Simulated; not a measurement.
Born–Oppenheimer molecular dynamics of BClFH2N (6 atoms, charge 0, multiplicity 1). It starts from a relaxed structure.

These are results of RKS PBE-D4/6-31G* in the program, not measurements.

* ensemble: NVT, Nosé–Hoover chain
* time step: 1 fs
* steps asked: 150
* set temperature: 1000 K
* thermostat: time constant 100 fs, chain length 1
* seed: 980263

First frame:

```xyz
6
Properties=species:S:1:pos:R:3
B 0.012 -0.011 0.070
N 0.014 0.001 1.471
H -0.842 -0.071 2.016
H 0.865 0.083 2.019
Cl 1.548 0.120 -0.832
F -1.130 -0.121 -0.624
```

What does the run give?

All steps were run.

- steps done: 150
- time covered: 150 fs
- mean temperature over the second half: 677 K
- spread of the potential energy over the second half: 21.8 meV per atom
- mean potential energy of the second half above the start: 60.2 meV per atom

The conserved energy stayed within 2.1 meV per atom of its start (net change 0.67 meV per atom), so the integration is sound. The mean temperature of the second half is 32 % below the set value. A run of 0.15 ps of so small a system gives no equilibrium averages.

What happens to the structure?

The same pairs are bonded in the first frame and the last. Pairs count as bonded within 1.25 times the sum of covalent radii (0.12 Å more for H–H). The details hang on the random start.

How do temperature and energy run in time?


```csv
time (fs),T (K),potential energy less start (eV),conserved less start (meV/atom)
0,1000,0.000,0.00
5,476,0.274,0.53
10,430,0.297,0.39
15,539,0.242,0.21
20,237,0.403,0.76
25,486,0.275,0.68
30,709,0.165,0.61
35,362,0.352,1.11
40,643,0.208,0.70
45,491,0.295,0.83
50,256,0.422,1.10
55,857,0.115,0.43
60,570,0.277,0.76
65,378,0.383,0.80
70,733,0.206,0.33
75,253,0.467,0.82
80,520,0.332,0.64
85,965,0.117,0.28
90,512,0.370,0.85
95,753,0.257,0.67
100,743,0.282,0.71
105,195,0.580,1.45
110,765,0.294,0.99
115,723,0.341,1.25
120,430,0.510,1.68
125,913,0.276,0.98
130,607,0.458,1.06
135,453,0.552,1.27
140,1182,0.194,0.33
145,960,0.346,0.62
150,823,0.439,0.67
```

The run took 3.7 min on 1 thread of Arm Neoverse V1, on a shared host, peak memory 0.11 GiB.
